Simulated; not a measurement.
Excited configurations of No I: one electron is placed in a higher orbital outside [Rn] 5f14 7s1. The ground configuration is [Rn] 5f14 7s2. Method: Dirac Kohn-Sham, PBE, spin-unpolarised, spherical densities, point nucleus; open shells are shared between the two j in proportion to 2j + 1; computed with a radial shooting solver on a logarithmic mesh with Libxc functionals. Excitation = E - E(ground); binding = E(ion) - E, where the ion is the core of charge +1; n* = 1/sqrt(2 binding) in atomic units, and the quantum defect is n - n*.

| outer orbital | excitation (eV) | binding (eV) | n* | quantum defect |
|---|---|---|---|---|
| 6d | 3.844 | 3.069 | 2.106 | 3.894 |
| 6f | 5.992 | 0.921 | 3.844 | 2.156 |
| 7p | 3.463 | 3.450 | 1.986 | 5.014 |
| 7d | 5.498 | 1.414 | 3.101 | 3.899 |
| 7f | 6.271 | 0.641 | 4.606 | 2.394 |

The Delta-SCF ionisation energy is 6.913 eV (NIST Atomic Spectra Database: 6.626 eV, measured). Self-interaction in the functional shifts the binding energies and quantum defects, so they are the method's values and not measured ones. Spin polarisation and multiplet splitting are left out, so open shells lie too high by an amount that depends on their filling.

Beside tabulated values, note that spin-unpolarised runs miss the spin-polarisation part of the exchange energy of open shells.

Cost: 7 timed runs behind this needed 0.3 to 0.45 s of wall time each (median 0.38 s), on one thread (processor not recorded).
